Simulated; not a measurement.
Here is a job for the program.
Input:
```yaml
crystal:
  periodic: [false, false, false]
  atoms:
    - {symbol: N, position_ang: [0.00000000, 0.00000000, 0.00000000]}
basis:
  gaussian:
    orbitals: def2-QZVPP.json
total_charge: 1
magnetization: {spin_polarized: true, initial_magnetization: 2}
correlation: {method: mp2}
```
The basis file holds def2-QZVPP in the JSON format of the Basis Set Exchange.

Question: What total energy does the program with MP2/def2-QZVPP give?

Answer: -53.9709 Eh

Question: Estimate the SCF-reference <S^2> that MP2/def2-QZVPP returns for this input.

Answer: 2.007
